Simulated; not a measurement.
The copper ion Cu2+, 27 electrons, occupied as [Ar] 3d9 (the NIST ground configuration).

All-electron calculation, non-relativistic Kohn-Sham, PBE, spin-polarised, spherical densities, point nucleus; open shells are filled with parallel spins first. Program: a radial shooting solver on a logarithmic mesh with Libxc functionals.

Energy parts (hartree):
| part | energy |
|---|---|
| total | -1639.21964 |
| kinetic | 1638.07132 |
| electron-nucleus | -3899.14023 |
| Hartree | 688.11497 |
| exchange-correlation | -66.26569 |

Orbitals (lengths in bohr, moments of r in powers of bohr):
orbital	occ.	eigenvalue (hartree)	<r^2>	<r>
1s down	1	-322.3704	0.003751	0.05290
1s up	1	-322.3704	0.003751	0.05290
2s up	1	-39.17234	0.06716	0.2387
2s down	1	-39.14974	0.06711	0.2386
2p up	3	-34.45599	0.05293	0.2078
2p down	3	-34.43934	0.05289	0.2078
3s up	1	-5.03797	0.5985	0.7198
3s down	1	-4.99563	0.5997	0.7205
3p up	3	-3.56968	0.6619	0.7488
3p down	3	-3.52794	0.6643	0.7500
3d up	5	-1.11491	1.091	0.9131
3d down	4	-1.07621	1.120	0.9232
4s up	0	-0.81206	6.029	2.303
4s down	0	-0.80142	6.114	2.319
4p up	0	-0.56368	8.709	2.762
4p down	0	-0.55621	8.859	2.786

The highest occupied level is 3d down at -29.285 eV. The spin density at the nucleus is -0.2373 e/bohr^3 (1s -0.0097, 2s -0.5433, 3s 0.3157), a Fermi contact field of -12.4 T. Summed over all electrons, <r^2> = 15.57 bohr^2, which gives a Langevin (diamagnetic) susceptibility term of -12.3 x 10^-6 cm^3/mol. The electron density at the nucleus is 1.664e+04 e/bohr^3.

The calculation behind this took 0.12 s of wall time on one thread (processor not recorded).
